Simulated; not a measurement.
Calculated with an electronic-structure code (gas phase, PBE0-D4/def2-TZVP geometries, no zero-point term in ΔE). CCSD(T)/CBS is the MP2 limit (def2-TZVPP, def2-QZVPP) plus CCSD(T) − MP2 in def2-TZVPP, frozen cores. This one scheme is used for every species. Functionals use def2-TZVPP. One conformer a species, not always the lowest.

Reaction (ligand exchange at the Si–O bond): `BO[Si](C)(O)O` + H–F → `C[Si](O)(O)F` + `BO`

Q: Is it downhill or uphill in electronic energy at CCSD(T)/CBS, and by how much? (Estimate.)

A: Computed: Downhill: ΔE = -51.4 kJ/mol.

Q: What do these levels give: PBE-D4, HF/def2-TZVPP, SCS-MP2/def2-TZVPP, CCSD/def2-TZVPP, HF/CBS(def2), CCSD/CBS(def2)? (An estimate is asked.)

A: The calculation gave: PBE-D4 -56.8, HF/def2-TZVPP -61.3, SCS-MP2/def2-TZVPP -54.0, CCSD/def2-TZVPP -54.1, HF/CBS(def2) -61.3, CCSD/CBS(def2) -52.7 kJ/mol.

Largest T1 diagnostic among the species: 0.014.

From PBE to PBE0 (25 % exact exchange), in def2-TZVPP and without D4, ΔE moves by +3.0 kJ/mol. In def2-TZVPP, CCSD(T) changes the Hartree–Fock value by +8.5 kJ/mol (the triples alone add +1.3 kJ/mol) and MP2 changes it by +10.2 kJ/mol. The D4 term adds +9.2 kJ/mol with B3LYP and +5.3 kJ/mol with PBE0; it sums over pairs of atoms, weighted by their polarisabilities, and B3LYP, whose exchange is more repulsive, gets the larger term.

B3LYP here is the variant with VWN-RPA as its local correlation; programs differ in this.

Wall-clock times of runs on species here (2 to 13 atoms): PBE0-D4/def2-TZVPP single point (4 runs), 0.15 to 6.5 s each on 2 threads, plus one NVIDIA H100 GPU for one of the runs; CCSD(T)/def2-QZVPP single point (3 runs), 0.75 to 37 s each on 2 threads, plus one NVIDIA H100 GPU for one of the runs. The processor was AMD EPYC 7R13 (where recorded). Some hosts and some GPUs were shared, so the times are rough. The program was a development build.
